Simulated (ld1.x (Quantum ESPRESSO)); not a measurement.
# Logarithmic derivatives: hydrogen (H), RRKJ

- Element: hydrogen
- Generator: ld1.x (Quantum ESPRESSO) 7.5
- Type: norm-conserving RRKJ (Kleinman–Bylander form)
- Functional: LDA (PZ)
- Relativity: non-relativistic
- Frozen core: none
- Valence charge: 1
- Reference configuration: 1s1
- Partial waves: 1s (bound): rc 0.95 bohr; 2p channel at 0.3 Ry: rc 0.95 bohr
- Local potential: all-electron potential smoothed inside 0.90 bohr (lloc = -2)
- Core correction: none
- rho0: 0.01

The phase is arctan(r·u′/u) with u = r·R(r), unwrapped; energies in Ry, scanned from -2 to 5 Ry. A pole is an energy at which the radial function vanishes at the test radius. The pseudo phase is shifted by a multiple of π to meet the all-electron one at the reference energy, and phase errors are pseudo minus all-electron; the curves can meet again beyond the range given. Levels narrower than the energy grid can be missing from the lists of poles.

```
channel  radius (bohr)  reference energy (Ry)  poles, all-electron  poles, pseudo  unbroken range about the reference energy with phases within 0.05 rad  phase error 1 Ry above the reference energy (rad)
      s           1.04                  -0.47                 4.82           none                                                        the whole range                                             +0.002
      p           1.04                   0.30                 none           none                                                        the whole range                                             +0.000
```

Phases in the s channel:

```csv
E (Ry),all-electron,pseudo
-2.00,0.696,0.698
-1.76,0.628,0.630
-1.52,0.548,0.549
-1.28,0.455,0.456
-1.04,0.345,0.346
-0.80,0.219,0.219
-0.56,0.076,0.076
-0.32,-0.081,-0.081
-0.08,-0.245,-0.245
0.16,-0.409,-0.408
0.40,-0.563,-0.561
0.64,-0.704,-0.701
0.88,-0.828,-0.824
1.12,-0.934,-0.930
1.36,-1.026,-1.021
1.60,-1.104,-1.098
1.84,-1.171,-1.164
2.08,-1.229,-1.222
2.32,-1.279,-1.271
2.56,-1.323,-1.314
2.80,-1.362,-1.352
3.04,-1.396,-1.386
3.28,-1.427,-1.416
3.52,-1.455,-1.443
3.76,-1.480,-1.468
4.00,-1.503,-1.490
4.24,-1.525,-1.511
4.48,-1.545,-1.530
4.72,-1.563,-1.548
4.96,-1.581,-1.564
```

The run behind this took 0.21 s of wall time on one thread (processor not recorded).
